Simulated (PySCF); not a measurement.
Species: C₅H₈Cl₂F (doublet state).
SMILES with atom numbers: `[CH3:1][C:2]([CH2:3][F:4])[C@H:5]([Cl:6])[CH2:7][Cl:8]` (hydrogens: H9, H10, H11 on C1; H12, H13 on C3; H14 on C5; H15, H16 on C7)

Structure used (GFN2-xTB), in Å, numbered top down from 1:
```xyz
16
C5H8Cl2F angstrom
C     -1.7129   -1.0337    0.2522
C     -0.5519   -0.1749   -0.0789
C     -0.7289    0.9224   -1.0666
F      0.1182    0.7681   -2.1600
C      0.6604   -0.2434    0.7198
Cl     0.4168    0.9272    2.1847
C      1.9379    0.1897    0.0286
Cl     3.3449   -0.0824    1.0838
H     -2.4099   -0.5054    0.9122
H     -2.2640   -1.2995   -0.6491
H     -1.3978   -1.9393    0.7644
H     -1.7436    0.9422   -1.4724
H     -0.4754    1.9026   -0.6404
H      0.7848   -1.2096    1.2097
H      1.9240    1.2486   -0.2254
H      2.0898   -0.4037   -0.8738
```

The hyperfine couplings belong to this conformer and change with its torsions.

Theory: PySCF, UKS B3LYP, pcH-1 on C Cl F H, non-relativistic, mean-field spin-orbit, GIAO. The structure is a single GFN2-xTB conformer in the gas phase; no vibrational or solvent corrections. Couplings are sensitive to structure, and on GFN2-xTB geometries they can be far from those on DFT ones. No stability test was run, so a lower SCF solution isn't excluded.

What is the g tensor, term by term?

| Δg (ppm) | 1 | 2 | 3 |
| --- | --- | --- | --- |
| relativistic mass correction | -188 | -188 | -188 |
| gauge correction | 23 | 16 | 43 |
| orbital Zeeman/spin–orbit | -400 | 962 | 4386 |
| total | -564 | 790 | 4241 |

So g = 2.00176, 2.00311, 2.00656 and g_iso = 2.00381; the tensor is rhombic: the two nearest values differ by 28 % of g3 − g1. 

What effective moment and Curie constant follow for a powder?

With the mean of g² = 4.0153 and S(S+1) = 0.75: μ_eff = √(⟨g²⟩S(S+1)) = 1.735 μB and χT = 0.12505·⟨g²⟩·S(S+1) = 0.377 cm³ K/mol (cgs; spin-Hamiltonian part alone).

What are the electron Larmor frequencies g μB B/h along the three axes at 350 mT?

9.8060, 9.8126, 9.8295 GHz for g1, g2 and g3, a range of 23.5 MHz.

Average each term over the three axes. Which is largest in size?

The orbital-Zeeman/spin–orbit term 1649, the mass correction -188 and the gauge correction 28 ppm, for a total of 1489 ppm. The orbital-Zeeman/spin–orbit term is the largest in size. The mass correction is the same along every axis, so the anisotropy comes from the other two: their spans along these axes are 27 (gauge) and 4785 ppm (orbital Zeeman/spin–orbit).

In a frozen sample, at which fields do the three g values resonate at 9.5, 34, 94 and 263 GHz (hyperfine left aside), and which band first spreads them over more than twice a line width of 0.3 mT?

| band | GHz | B(g3) mT | B(g2) mT | B(g1) mT | spread mT |
| --- | --- | --- | --- | --- | --- |
| X | 9.5 | 338.27 | 338.85 | 339.08 | 0.81 |
| Q | 34.0 | 1210.64 | 1212.73 | 1213.55 | 2.91 |
| W | 94.0 | 3347.06 | 3352.83 | 3355.10 | 8.03 |
| J | 263.0 | 9364.66 | 9380.79 | 9387.14 | 22.48 |

The spread grows in proportion to the frequency. X band is the first where it exceeds 0.6 mT.

The Mulliken spin populations are largest on C2 (+0.88), Cl6 (+0.14), C1 (-0.07) and C5 (-0.06). The angles at C2 add up to 359.1°, so it is planar.

The HOMO–LUMO gaps are 6.30 eV among the α and 4.98 eV among the β orbitals.

Cost: the PySCF run behind this (16 atoms in its input) needed 3.7 min (wall time) on one thread of Arm Neoverse N1, with a peak memory of 1.1 GiB. The host was shared, so the time is rough.
